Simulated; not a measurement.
Consider the formal exchange of groups at a C–C bond: `CC[SiH2]C#N` + `BSCN` → `CBSCN` + `C[SiH2]C#N`.

Program: an electronic-structure code. Geometries: PBE0-D4/def2-TZVP. ΔE: electronic, gas phase. CBS: MP2 limit from def2 TZ/QZ plus the TZ coupled-cluster correction, frozen cores. Functionals use def2-TZVPP. Each species was taken in one conformer, which may not be the lowest.

```json
{"level": "r2SCAN-D4", "ΔE (eV)": "-0.80"}
{"level": "PBE0-D4", "ΔE (eV)": "-0.75"}
{"level": "PBE", "ΔE (eV)": "-0.79"}
{"level": "HF/def2-TZVPP", "ΔE (eV)": "-0.66"}
```

Q: What does CCSD(T)/CBS give? (An estimate is asked.)

A: The calculation gave: -0.70 eV. The listed levels differ from it by -0.10, -0.05, -0.09, 0.04 eV.

Largest T1 diagnostic among the species: 0.013.

In def2-TZVPP, CCSD(T) changes the Hartree–Fock value by −0.04 eV (the triples alone add −0.01 eV) and MP2 changes it by −0.05 eV.

CCSD(T)/CBS has its own doubt, a few kJ/mol and more with outer-core shells, so smaller differences from it don't rank the levels.

Wall-clock times of runs on species here: PBE0-D4/def2-TZVP vibrational analysis (3 runs), 89 s to 2.6 min each. They ran on 2 to 4 threads of AMD EPYC 7R13 or Arm Neoverse V1 (where recorded). Some shared hosts; development build.
